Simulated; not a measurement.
Results of a calculation; reference values are marked as such.
All-electron atom: the lithium ion Li2+ in 1s0.5 2p0.5 (fractional occupations, a model configuration). Code: a radial shooting solver on a logarithmic mesh with Libxc functionals. Model: non-relativistic Kohn-Sham, TPSS, spin-polarised, spherical densities, point nucleus; open shells are filled with parallel spins first; meta-GGA in the generalised Kohn-Sham scheme.

Normalised radial functions P(r) = r R(r), r in bohr:

```
   r/bohr * 1s up, o 2p up (the largest magnitude, 1.29, reaches the edge; | marks zero, & curves that meet)
  0.02034 o        *
  0.02691 o          *
   0.0359 o              *
   0.0475 o                  *
  0.06335 o                       *
  0.08382 |o                            *
   0.1118 |o                                  *
   0.1479 | o                                        *
   0.1957 |  o                                             *
    0.261 |     o                                               *
   0.3454 |        o                                             *
   0.4606 |            o                                     *
   0.6095 |                 o                        *
   0.8129 |                       o      *
    1.076 |                 *          o
    1.435 |       *                      o
    1.898 |  *                         o
    2.532 |*                   o
     3.35 *           o
    4.468 *    o
    5.911 *o
```

1s up: eigenvalue -115.24 eV, 0 radial nodes, <r> = 0.488 bohr, 90 % of the charge inside 0.866 bohr. 2p up: eigenvalue -21.887 eV, 0 radial nodes, <r> = 1.82 bohr, 90 % of the charge inside 2.94 bohr.

The run behind this took 0.07 s on one thread (processor not recorded).
